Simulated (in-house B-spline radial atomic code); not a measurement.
## Ionising neutral bohrium with different functionals

Computed with an all-electron radial atomic-structure program (B-spline basis): four-component Dirac-Coulomb Hamiltonian, Fermi nucleus of rms radius 5.97332 fm, spin-restricted, spherical fractional occupations for the functionals, and exact exchange of hybrids averaged over the configuration. The ionisation energy is the difference of two self-consistent energies, [Rn] 5f14 6d5 7s2 → [Rn] 5f14 6d4 7s2, without Breit or QED terms; ε is the level of the shell that loses the electron (mean over j). The electron is taken from both j subshells in proportion to 2j + 1, so the result is a j average, not the step between ground levels.

```json
{"method": "PBE0", "rung": "global hybrid", "ΔSCF (eV)": "8.50", "-ε(6d) (eV)": "5.68"}
{"method": "B3LYP", "rung": "global hybrid", "ΔSCF (eV)": "?", "-ε(6d) (eV)": "?"}
{"method": "wB97X", "rung": "range-separated hybrid", "ΔSCF (eV)": "?", "-ε(6d) (eV)": "?"}
{"method": "LC-wPBE", "rung": "range-separated hybrid", "ΔSCF (eV)": "8.21", "-ε(6d) (eV)": "8.12"}
```

Problem. What does B3LYP give?

Solution. ΔSCF 8.56 eV, and -ε(6d) = 5.47 eV.

Problem. What does wB97X give?

Solution. ΔSCF 8.18 eV, and -ε(6d) = 7.83 eV.

Problem. Among the functionals, which spreads more, the ΔSCF values or the orbital energies?

Solution. The orbital energies: ΔSCF values span about 0.38 eV and the orbital energies 2.65 eV; here energy differences depend much less on the functional than eigenvalues do.

Problem. How do they compare with the NIST value?

Solution. NIST lists 7.7 eV ± 0.5 (semi-empirical, ground level to ground level). Errors run from +0.48 to +0.86 eV; all lie within about twice that uncertainty, so the table can't rank the methods.

Time and hardware: 4 timed runs behind this needed 2.8 to 14 s of wall time each, on one thread (processor not recorded).
